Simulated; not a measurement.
Someone meant to run BLYP/def2-SVP on Tl, doublet (core potentials on Tl).

The program was given this input:
Input:
```yaml
crystal:
  periodic: [false, false, false]
  atoms:
    - {symbol: Tl, position_ang: [0.00000000, 0.00000000, 0.00000000]}
basis:
  gaussian:
  orbitals: def2-SVP
hamiltonian:
  xc: blyp
magnetization: {spin_polarized: true, initial_magnetization: 1}
```

The log (banner, timings and long lists left out):

```
Error: YAML parse error: error: line 6 column 11: `gaussian:` is empty; name the basis at `orbitals`, or remove the key
 --> <input>:6:11
  |
4 |     - {symbol: Tl, position_ang: [0.00000000, 0.00000000, 0.00000000]}
5 | basis:
6 |   gaussian:
  |           ^ `gaussian:` is empty; name the basis at `orbitals`, or remove the key
7 |   orbitals: def2-SVP
8 | hamiltonian:
  |
```

**Question.** What went wrong, and how is it mended?

**Answer.** The block under gaussian lost its indent. The program stops before any SCF cycle: `Error: YAML parse error: error: line 6 column 11: 'gaussian:' is empty; name the basis at 'orbitals', or remove the key`. Mend: indent orbitals under gaussian.
Input:
```diff
   gaussian:
-  orbitals: def2-SVP
+    orbitals: def2-SVP
 hamiltonian:
```
The mended run converges to -172.48031 Eh.
